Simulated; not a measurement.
Exchange energies: the exact (Fock) value of the Kohn-Sham orbitals and density-functional approximations, as 100 (|E| - |E exact|)/|E exact|, negative where the magnitude is too small. Species: Po+ [Hg] 6p3; Xe26+ [Ar] 3d10. Calculated with a radial shooting solver on a logarithmic mesh with Libxc functionals: non-relativistic Kohn-Sham, LDA (Slater exchange, Perdew-Wang correlation), spin-polarised, spherical densities, point nucleus. Every spin shell is full or empty, so the densities are truly spherical. Functionals are evaluated on that one density, not self-consistently.

exact (hartree): Po+ -372.879; Xe26+ -151.999
LDA: Po+ -3.74; Xe26+ -5.52
revPBE: Po+ -0.28; Xe26+ -0.47
OPTX: Po+ +1.93; Xe26+ +1.02
G96: Po+ +0.45; Xe26+ +0.16
EV93: Po+ -0.55; Xe26+ -0.24
APBE: Po+ +0.21; Xe26+ +0.07
TPSS: Po+ -0.46; Xe26+ -0.46
SCAN: Po+ +0.03; Xe26+ +0.07
Tao-Mo: Po+ -0.85; Xe26+ -1.00
TASK: Po+ -1.79; Xe26+ -2.02
MVS: Po+ +0.05; Xe26+ -0.07

Run times: of two timed runs behind this, the shorter took 0.22 s of wall time and the longer 0.44 s, on one thread (processor not recorded).
